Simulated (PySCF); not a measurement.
Isomers of C4H11OPSi2.

All values: PBE0/pcSseg-1 (PySCF) at GFN2-xTB geometries, gas phase, one conformer each.

Question: Rank by LUMO energy, lowest first.
A. `[CH:1]#[C:2][SiH2:3][Si@@H:4]([PH2:5])[O:6][CH2:7][CH3:8]` with C2–Si3–Si4–P5 70°, Si3–Si4–P5–H -57° and 36°, Si3–Si4–O6–C7 -166°, Si4–O6–C7–C8 151°
B. `[CH2:1]=[CH:2][SiH2:3][Si@@:4]([CH3:5])([PH2:6])[CH:7]=[O:8]` with C1–C2–Si3–Si4 -103°, C2–Si3–Si4–C5 -86°, Si3–Si4–P6–H 41° and -52°, Si3–Si4–C7–O8 2°
C. `[CH3:1][C:2](=[O:3])/[CH:4]=[CH:5]/[Si@H:6]([SiH3:7])[PH2:8]` with C1–C2–C4–C5 170°, C4–C5–Si6–Si7 -154°, C5–Si6–P8–H 160° and 67°

Answer: C (-2.05 eV), B (-1.48 eV), A (-0.50 eV).

Question: Rank by the highest IAO charge on any atom, lowest value first.
A. `[CH2:1]=[CH:2][SiH2:3][Si@@:4]([CH3:5])([PH2:6])[CH:7]=[O:8]` with C1–C2–Si3–Si4 -103°, C2–Si3–Si4–C5 -86°, Si3–Si4–P6–H 41° and -52°, Si3–Si4–C7–O8 2°
B. `[CH2:1]=[CH:2][C@@H:3]([SiH2:4][PH2:5])[SiH2:6][CH:7]=[O:8]` with C1–C2–C3–Si4 113°, C2–C3–Si4–P5 63°, C3–Si4–P5–H -162° and -70°, C2–C3–Si6–C7 -48°, C3–Si6–C7–O8 127°
C. `[CH3:1][C:2](=[O:3])/[CH:4]=[CH:5]/[Si@H:6]([SiH3:7])[PH2:8]` with C1–C2–C4–C5 170°, C4–C5–Si6–Si7 -154°, C5–Si6–P8–H 160° and 67°

Answer: C (+0.432 e), A (+0.525 e), B (+0.702 e).

Question: Rank by the highest Hirshfeld charge on any atom, lowest value first.
A. `[CH:1]#[C:2][SiH2:3][Si@@H:4]([PH2:5])[O:6][CH2:7][CH3:8]` with C2–Si3–Si4–P5 70°, Si3–Si4–P5–H -57° and 36°, Si3–Si4–O6–C7 -166°, Si4–O6–C7–C8 151°
B. `[CH3:1][C:2](=[O:3])/[CH:4]=[CH:5]/[Si@H:6]([SiH3:7])[PH2:8]` with C1–C2–C4–C5 170°, C4–C5–Si6–Si7 -154°, C5–Si6–P8–H 160° and 67°
C. `[CH2:1]=[CH:2][C@@H:3]([SiH2:4][PH2:5])[SiH2:6][CH:7]=[O:8]` with C1–C2–C3–Si4 113°, C2–C3–Si4–P5 63°, C3–Si4–P5–H -162° and -70°, C2–C3–Si6–C7 -48°, C3–Si6–C7–O8 127°
D. `[CH2:1]=[CH:2][SiH2:3][Si@@:4]([CH3:5])([PH2:6])[CH:7]=[O:8]` with C1–C2–Si3–Si4 -103°, C2–Si3–Si4–C5 -86°, Si3–Si4–P6–H 41° and -52°, Si3–Si4–C7–O8 2°

Answer: B (+0.222 e), D (+0.244 e), A (+0.285 e), C (+0.332 e).

All values together:

| SMILES | μ (D) | HOMO (eV) | LUMO (eV) | lowest IAO charge (e) | highest IAO charge (e) | lowest Hirshfeld charge (e) | highest Hirshfeld charge (e) |
| --- | --- | --- | --- | --- | --- | --- | --- |
| C=C[SiH2][Si@@](C)(P)C=O | 2.63 | -6.79 | -1.48 | -0.691 (C) | +0.525 (Si) | -0.211 (C/O) | +0.244 (Si) |
| C#C[SiH2][Si@@H](P)OCC | 0.45 | -7.23 | -0.50 | -0.647 (O) | +0.706 (Si) | -0.224 (O) | +0.285 (Si) |
| C=C[C@@H]([SiH2]P)[SiH2]C=O | 3.33 | -6.79 | -1.44 | -0.635 (C) | +0.702 (Si) | -0.210 (O) | +0.332 (Si) |
| CC(=O)/C=C/[Si@H]([SiH3])P | 2.18 | -7.37 | -2.05 | -0.478 (C) | +0.432 (Si) | -0.234 (O) | +0.222 (Si) |

Conformers: `[CH2:1]=[CH:2][SiH2:3][Si@@:4]([CH3:5])([PH2:6])[CH:7]=[O:8]` with C1–C2–Si3–Si4 -103°, C2–Si3–Si4–C5 -86°, Si3–Si4–P6–H 41° and -52°, Si3–Si4–C7–O8 2°; `[CH:1]#[C:2][SiH2:3][Si@@H:4]([PH2:5])[O:6][CH2:7][CH3:8]` with C2–Si3–Si4–P5 70°, Si3–Si4–P5–H -57° and 36°, Si3–Si4–O6–C7 -166°, Si4–O6–C7–C8 151°; `[CH2:1]=[CH:2][C@@H:3]([SiH2:4][PH2:5])[SiH2:6][CH:7]=[O:8]` with C1–C2–C3–Si4 113°, C2–C3–Si4–P5 63°, C3–Si4–P5–H -162° and -70°, C2–C3–Si6–C7 -48°, C3–Si6–C7–O8 127°; `[CH3:1][C:2](=[O:3])/[CH:4]=[CH:5]/[Si@H:6]([SiH3:7])[PH2:8]` with C1–C2–C4–C5 170°, C4–C5–Si6–Si7 -154°, C5–Si6–P8–H 160° and 67°.

Timing: 4 timed runs behind this (PBE0/pcSseg-1 NMR shielding; inputs of 19 atoms) took 50 s to 2.3 min of wall time each, on one thread of various Arm Neoverse and Intel Xeon processors. The hosts were shared with other jobs.
